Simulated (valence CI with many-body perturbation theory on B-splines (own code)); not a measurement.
## Ladder of approximations for Pa49+

Calculated by relativistic CI+MBPT: six valence electrons over a frozen Dirac-Fock core [Kr], radial functions for each j: 7 s, 7 p, 8 d, 6 f, 4 g, 1 h, with the one-electron correlation potential Σ1, the two-electron term Σ2, the three-electron term Σ3, Breit, model QED; selected CI, second order for the rest, scaled by the run's own slope (own B-spline code, finite nucleus).

The last digits are not significant, and no measured levels were compared; by estimate large intervals hold to a few tenths of a per cent, small ones and those within an open d or f shell to about a per cent. Among the levels kept, up to 670 cm⁻¹ of a level comes from second order outside the variational space, and about a tenth of that is noise between levels of different J, which matters for small intervals. The list stops below the first excitations out of the core. Only levels of the ground parity were solved; by the run's estimate the other parity begins above the list, which can be wrong where configurations are misplaced.

Each rung adds one term. CI alone is the Dirac-Coulomb CI over the frozen core; QED comes last and gives the full result, which names the levels. Energies are above (4d3/2^4 4d5/2^2) J=4 on the same rung, in eV.

Levels are named by their leading jj configuration (3d3/2^4 stands for four electrons in 3d with j = 3/2), which in mixed levels can hold well under half, so a name can repeat and another be missing. Letters in brackets count levels of one name in rising energy.

| Level | CI alone | Σ1 | Σ2 | Σ3 | Breit | QED | Full |
| --- | --- | --- | --- | --- | --- | --- | --- |
| (4d3/2^4 4d5/2^2) J=2 | 3.88 | 0.000 | +0.021 | -0.162 | +0.134 | 0.000 | 3.88 |
| (4d3/2^4 4d5/2^2) J=0 | 13.45 | +0.003 | +0.346 | -0.310 | +0.272 | +0.003 | 13.76 |
| (4d3/2^3 4d5/2^3) J=3 [a] | 49.40 | +0.169 | +0.393 | +0.027 | -0.800 | +0.130 | 49.32 |
| (4d3/2^3 4d5/2^3) J=4 [a] | 50.21 | +0.168 | +0.268 | +0.002 | -0.892 | +0.128 | 49.88 |
| (4d3/2^3 4d5/2^3) J=1 [a] | 51.78 | +0.168 | +0.516 | -0.072 | -0.688 | +0.130 | 51.83 |
| (4d3/2^3 4d5/2^3) J=5 | 55.18 | +0.170 | -0.028 | -0.116 | -1.073 | +0.129 | 54.26 |
| (4d3/2^3 4d5/2^3) J=6 | 55.82 | +0.172 | -0.144 | -0.126 | -1.231 | +0.129 | 54.62 |
| (4d3/2^3 4d5/2^3) J=2 [a] | 58.22 | +0.169 | +0.205 | -0.336 | -0.814 | +0.129 | 57.57 |
| (4d3/2^3 4d5/2^3) J=3 [b] | 59.20 | +0.170 | +0.115 | -0.227 | -0.898 | +0.129 | 58.49 |
| (4d3/2^3 4d5/2^3) J=0 | 63.29 | +0.169 | -0.049 | -0.345 | -0.802 | +0.127 | 62.39 |
| (4d3/2^3 4d5/2^3) J=1 [b] | 65.97 | +0.172 | +0.072 | -0.382 | -0.652 | +0.130 | 65.31 |
| (4d3/2^3 4d5/2^3) J=4 [b] | 66.77 | +0.173 | +0.063 | -0.406 | -0.947 | +0.130 | 65.78 |
| (4d3/2^3 4d5/2^3) J=2 [b] | 66.79 | +0.174 | +0.145 | -0.379 | -0.791 | +0.132 | 66.07 |
| (4d3/2^3 4d5/2^3) J=3 [c] | 67.33 | +0.171 | -0.025 | -0.427 | -0.804 | +0.129 | 66.37 |
| (4d3/2^2 4d5/2^4) J=2 [a] | 101.90 | +0.335 | +0.890 | -0.143 | -1.604 | +0.259 | 101.63 |
| (4d3/2^2 4d5/2^4) J=0 [a] | 103.07 | +0.333 | +0.999 | -0.096 | -1.525 | +0.257 | 103.04 |
| (4d3/2^2 4d5/2^4) J=4 [a] | 105.80 | +0.336 | +0.624 | -0.217 | -1.816 | +0.258 | 104.99 |
| (4d3/2^2 4d5/2^4) J=3 [a] | 106.87 | +0.335 | +0.573 | -0.216 | -1.693 | +0.257 | 106.13 |
| (4d3/2^2 4d5/2^4) J=5 | 108.63 | +0.339 | +0.377 | -0.217 | -1.968 | +0.258 | 107.42 |
| (4d3/2^2 4d5/2^4) J=6 | 111.12 | +0.341 | +0.184 | -0.304 | -2.153 | +0.258 | 109.44 |
| (4d3/2^2 4d5/2^4) J=3 [b] | 111.66 | +0.340 | +0.448 | -0.356 | -1.778 | +0.259 | 110.57 |
| (4d3/2^2 4d5/2^4) J=1 | 111.95 | +0.335 | +0.476 | -0.412 | -1.624 | +0.256 | 110.98 |
| (4d3/2^2 4d5/2^4) J=4 [b] | 114.16 | +0.338 | +0.318 | -0.371 | -1.921 | +0.257 | 112.78 |
| (4d3/2^2 4d5/2^4) J=2 [b] | 114.47 | +0.337 | +0.420 | -0.546 | -1.751 | +0.258 | 113.19 |
| (4d3/2^2 4d5/2^4) J=2 [c] | 120.20 | +0.337 | +0.694 | -0.617 | -1.631 | +0.258 | 119.24 |
| (4d3/2^2 4d5/2^4) J=4 [c] | 123.13 | +0.340 | +0.288 | -0.550 | -1.786 | +0.259 | 121.68 |
| (4d3/2^2 4d5/2^4) J=2 [d] | 131.51 | +0.338 | +0.192 | -0.786 | -1.609 | +0.257 | 129.90 |
| (4d3/2^2 4d5/2^4) J=0 [b] | 140.56 | +0.339 | +0.355 | -1.009 | -1.461 | +0.257 | 139.04 |
| (4d3/2 4d5/2^5) J=1 | 158.19 | +0.501 | +1.495 | -0.406 | -2.436 | +0.387 | 157.73 |
| (4d3/2 4d5/2^5) J=4 | 165.72 | +0.505 | +1.043 | -0.525 | -2.730 | +0.387 | 164.40 |
| (4d3/2 4d5/2^5) J=2 | 168.24 | +0.503 | +1.049 | -0.698 | -2.556 | +0.387 | 166.93 |

The middle columns are the shifts that each term adds.

How does the ionisation energy move along the ladder, and which term matters most?

CI alone 2762.5, + Σ1 2765.2, + Σ2 2769.7, + Σ3 2769.7, + Breit 2768.3, + QED 2768.4 eV. The largest step is Σ2, 4.5 eV. NIST lists 2766 ± 4 eV (theoretical).

The run behind this took 21 min (wall time) on one thread of Intel Xeon at 2.3 GHz. The host was shared, so the time is rough.
